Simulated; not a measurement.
Values are calculated unless marked as measured or tabulated.
Ionisation of No, [Rn] 5f14 7s2, to No+, [Rn] 5f14 7s1, under several functionals. Dirac Kohn-Sham, spin-unpolarised, spherical densities, finite nucleus; a radial shooting solver on a logarithmic mesh with Libxc functionals.

| functional | E(No) (hartree) | Exc (hartree) | IE (eV) | -e(HOMO) (eV) | <r> HOMO (bohr) | IE error (eV) |
|---|---|---|---|---|---|---|
| RPBE | -36760.6600 | -584.2611 | 6.760 | 4.044 | 3.802 | +0.133 |
| PW91 | -36762.4222 | -586.0378 | 6.936 | 4.183 | 3.758 | +0.310 |
| exchange-only B88 | -36755.5340 | -579.0705 | 6.294 | 3.535 | 3.845 | -0.333 |
| Wu-Cohen GGA | -36757.6055 | -581.1768 | 6.890 | 4.164 | 3.733 | +0.264 |
| HCTH/407 | -36777.2594 | -601.3831 | 6.834 | 4.107 | 3.837 | +0.208 |
| SOGGA | -36750.3926 | -573.9011 | 6.786 | 4.060 | 3.760 | +0.160 |
| AM05 | -36743.0107 | -566.4612 | 6.857 | 4.101 | 3.755 | +0.231 |
| LDA (Slater exchange, VWN5 correlation) | -36742.0616 | -565.4972 | 7.164 | 4.349 | 3.716 | +0.538 |

NIST Atomic Spectra Database: 6.626 eV (measured). Closest: RPBE. The Delta-SCF values span 0.87 eV, the total energies 35.20 hartree. The highest occupied level is 7s1/2. Spin polarisation and multiplet splitting are left out, so open shells lie too high by an amount that depends on their filling.

Beside tabulated values, note that spin-unpolarised runs miss the spin-polarisation part of the exchange energy of open shells.

Cost: 16 timed runs behind this took 0.2 to 0.24 s of wall time each (median 0.21 s), on one thread (processor not recorded).
